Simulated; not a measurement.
Cost and result for the atomization energy of `CC[N](C)[GaH][Cl]` (15 atoms, 14 bonds).

```xyz
15

C     1.678    0.872   -0.346
C     0.936   -0.143    0.510
N    -0.452   -0.331    0.144
C    -1.314    0.794    0.412
Ga   -1.020   -1.884   -0.586
Cl   -3.116   -1.950   -1.062
H     1.236    1.867   -0.269
H     1.662    0.575   -1.397
H     2.720    0.949   -0.026
H     0.993    0.164    1.566
H     1.450   -1.107    0.444
H    -2.352    0.537    0.197
H    -1.249    1.093    1.467
H    -1.060    1.671   -0.196
H    -0.112   -3.108   -0.858
```

The species carries charge 0 and has multiplicity 1. Correlated methods include outer-core shells of Ga, which these sets cover unevenly. Scalar relativity is left out up to krypton. All single points use the PBE0-D4/def2-TZVP geometry. It is one conformer, not always the lowest. Program: an electronic-structure code. All runs use 2 threads of an AMD EPYC 7R13 on a shared host and a share of an NVIDIA H100 80 GB. Times are those of one run each, without the atoms' runs, and a repeat can differ threefold. Electronic energies, without spin–orbit coupling; frozen cores. CCSD(T)/CBS adds CCSD(T) − MP2 in def2-TZVPP to the MP2 limit, and its time is that of the two runs behind it. T1 = 0.013. With those shells the extrapolation isn't a true limit. B3LYP takes the VWN-RPA correlation (the form of Gaussian; ORCA's B3LYP/G).

CCSD(T)/CBS is a level of theory with its own doubt, some kJ/mol a heavy atom from the limit and from the frozen cores, so smaller differences don't rank the functionals.

```csv
level,functions,wall time,atomization (kJ/mol),difference from CCSD(T)/CBS,per bond
B2PLYP/def2-TZVPP,340,9.5 s,5331.2,-68.9,-4.9
PBE0-D4/def2-TZVPP,340,11 s,5413.9,13.8,1.0
MP2/def2-QZVPP,657,13 s,5414.3,14.2,1.0
PBE-D4/def2-TZVPP (with forces),340,13 s,5483.9,83.8,6.0
B3LYP-D4/def2-TZVPP (with forces),340,14 s,5384.2,-15.9,-1.1
r2SCAN-D4/def2-TZVPP (with forces),340,14 s,5402.2,2.1,0.2
ωB97M-V/def2-TZVPP (with forces),340,15 s,5400.9,0.8,0.1
ωB97X-V/def2-TZVPP,340,17 s,5412.4,12.3,0.9
CCSD(T)/def2-TZVPP,340,18 s,5278.5,-121.6,-8.7
CCSD(T)/CBS(def2),–,30 s,5400.1,0.0,0.0
```

From PBE to PBE0 (25 % exact exchange), in def2-TZVPP and without D4, the atomization energy moves by −64.7 kJ/mol: exact exchange takes away binding that semilocal exchange gives to molecules. In def2-TZVPP, CCSD(T) changes the Hartree–Fock value by +1325.0 kJ/mol (the triples alone add +75.2 kJ/mol) and MP2 changes it by +1389.1 kJ/mol; breaking electron pairs costs correlation energy, which Hartree–Fock lacks. The D4 term adds +58.3 kJ/mol with B3LYP and +31.1 kJ/mol with PBE0; it sums over pairs of atoms, weighted by their polarisabilities, and B3LYP, whose exchange is more repulsive, gets the larger term.
